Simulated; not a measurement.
The numbers below are computed, except where a source is named.
Rg I, 111 electrons, occupied as [Rn] 5f14 6d10 7s1 (a chosen configuration; the ground configuration is not known).

Level of theory: scalar-relativistic Kohn-Sham, PBE, spin-polarised, spherical densities, finite nucleus; open shells are filled with parallel spins first (spin-orbit coupling, left out, can overturn this in heavy ions); Fermi nuclear charge, rms radius 6.05 fm (estimated from 0.836 A^(1/3) + 0.57 fm) (a radial shooting solver on a logarithmic mesh with Libxc functionals).

Energy parts (eV):
total: -1245768.69
kinetic: 1635540.11
electron-nucleus: -3308583.05
Hartree: 445531.47
exchange-correlation: -18257.22

Orbitals (lengths in bohr, moments of r in powers of bohr):
| orbital | occ. | eigenvalue (eV) | <r^4> |
|---|---|---|---|
| 1s up | 1 | -187480.3 | 6.596e-08 |
| 1s down | 1 | -187480.3 | 6.596e-08 |
| 2s up | 1 | -37987.11 | 8.079e-06 |
| 2s down | 1 | -37987.11 | 8.079e-06 |
| 2p up | 3 | -28732.35 | 9.642e-06 |
| 2p down | 3 | -28732.34 | 9.642e-06 |
| 3s up | 1 | -10147.85 | 0.0002874 |
| 3s down | 1 | -10147.84 | 0.0002874 |
| 3p up | 3 | -7675.368 | 0.0004212 |
| 3p down | 3 | -7675.361 | 0.0004212 |
| 3d up | 5 | -6143.154 | 0.0003394 |
| 3d down | 5 | -6143.148 | 0.0003394 |
| 4s up | 1 | -2876.116 | 0.005375 |
| 4s down | 1 | -2876.107 | 0.005375 |
| 4p up | 3 | -2075.800 | 0.008655 |
| 4p down | 3 | -2075.789 | 0.008655 |
| 4d up | 5 | -1492.651 | 0.01054 |
| 4d down | 5 | -1492.639 | 0.01054 |
| 4f up | 7 | -947.0542 | 0.009657 |
| 4f down | 7 | -947.0428 | 0.009656 |
| 5s up | 1 | -732.7575 | 0.07851 |
| 5s down | 1 | -732.7447 | 0.07850 |
| 5p up | 3 | -467.4464 | 0.1429 |
| 5p down | 3 | -467.4303 | 0.1429 |
| 5d up | 5 | -256.3561 | 0.2478 |
| 5d down | 5 | -256.3319 | 0.2478 |
| 6s up | 1 | -125.8110 | 1.428 |
| 6s down | 1 | -125.7853 | 1.426 |
| 5f up | 7 | -63.1196 | 0.6565 |
| 5f down | 7 | -63.0904 | 0.6552 |
| 6p up | 3 | -56.1270 | 3.830 |
| 6p down | 3 | -56.0556 | 3.793 |
| 7s up | 1 | -8.6093 | 91.05 |
| 7s down | 0 | -7.9828 | 94.63 |
| 6d up | 5 | -6.5372 | 33.30 |
| 6d down | 5 | -6.1515 | 32.63 |

The highest occupied level is 6d down at -6.152 eV. The configuration is held as typed, so some empty levels lie below it. The electron density at the nucleus is 3.697e+07 e/bohr^3 (large components only). The spin density at the nucleus is 1432 e/bohr^3 (1s 4, 2s 2, 3s 0, 4s -0, 5s 1, 6s 2, 7s 1423).

Timing: the calculation behind this took 0.48 s of wall time on one thread (processor not recorded).
